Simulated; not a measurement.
Input (CCSD(T)/aug-cc-pV(D+d)Z):
A basis named .json is the Basis Set Exchange file of that set.

Input:
```yaml
crystal:
  periodic: [false, false, false]
  atoms:
    - {symbol: Si, position_ang: [1.22940788, 0.00116688, -0.03142096]}
    - {symbol: Si, position_ang: [-1.22940788, -0.00116688, 0.03142096]}
    - {symbol: O, position_ang: [-0.00184538, 1.17239646, -0.02866502]}
    - {symbol: O, position_ang: [0.00184538, -1.17239646, 0.02866502]}
basis:
  gaussian:
    orbitals: aug-cc-pV_D+d_Z.json
magnetization: {spin_polarized: false}
correlation: {method: ccsd_t, electrons: outside_noble_gas}
output: {forces: true}
```

Output:

```
Functional definition: HF
integrals: 0.18 GiB planned
1134 factors; integrals over basis functions are off by at most 3.2e-4 eV
mean field: 0.42 GiB planned
mean field evaluation 1: about -19796.3313 eV, gradient 5.5e1 eV
mean field evaluation 2: about -19796.4792 eV, gradient 5.5e1 eV
mean field evaluation 4: about -19802.3165 eV, gradient 2.8e0 eV
mean field evaluation 8: about -19802.3743 eV, gradient 1.2e-1 eV
mean field evaluation 16: about -19799.1120 eV, gradient 4.2e1 eV
mean field -19802.37442869 eV, -727.7238377227 hartree, gradient 2.6e-6 eV, S^2 0.000000; 0 other end points of the search recorded, 0 dependent functions left out
12 core orbitals not correlated
reference -19802.37442869 eV, -727.7238377227 hartree; 10, 10 occupied and 88, 88 virtual orbitals, 1134 factors
densities: 0.68 GiB planned
second order -14.95505470 eV of doubles, -0.00000000 eV of singles
coupled cluster: 0.46 GiB planned
cycle   1  -14.79513999 eV  change    1.6e-1 eV  update   1.3e-1
cycle   2  -15.32182032 eV  change   -5.3e-1 eV  update   4.4e-2
cycle   3  -15.47792743 eV  change   -1.6e-1 eV  update   2.3e-2
cycle   4  -15.46203045 eV  change    1.6e-2 eV  update   4.5e-3
cycle   5  -15.46105980 eV  change    9.7e-4 eV  update   1.9e-3
cycle   6  -15.46244922 eV  change   -1.4e-3 eV  update   5.7e-4
cycle   7  -15.46211592 eV  change    3.3e-4 eV  update   2.4e-4
cycle   8  -15.46195863 eV  change    1.6e-4 eV  update   7.7e-5
cycle   9  -15.46199425 eV  change   -3.6e-5 eV  update   3.4e-5
cycle  10  -15.46200083 eV  change   -6.6e-6 eV  update   1.3e-5
cycle  11  -15.46199821 eV  change    2.6e-6 eV  update   5.4e-6
perturbative correction -0.59985953 eV, -0.0220444311 hartree
the calculation of the forces begins
Total energy: -19818.43628642 eV, -728.3141001074 hartree
Atom 0 at     1.229408     0.001167    -0.031421 Å, force     1.236581     0.001174    -0.031604 eV/Å
Atom 1 at    -1.229408    -0.001167     0.031421 Å, force    -1.236581    -0.001174     0.031604 eV/Å
Atom 2 at    -0.001845     1.172396    -0.028665 Å, force    -0.001676     1.065057    -0.026041 eV/Å
Atom 3 at     0.001845    -1.172396     0.028665 Å, force     0.001676    -1.065057     0.026041 eV/Å
Dipole moment:     0.000000    -0.000000    -0.000000 e Å
```
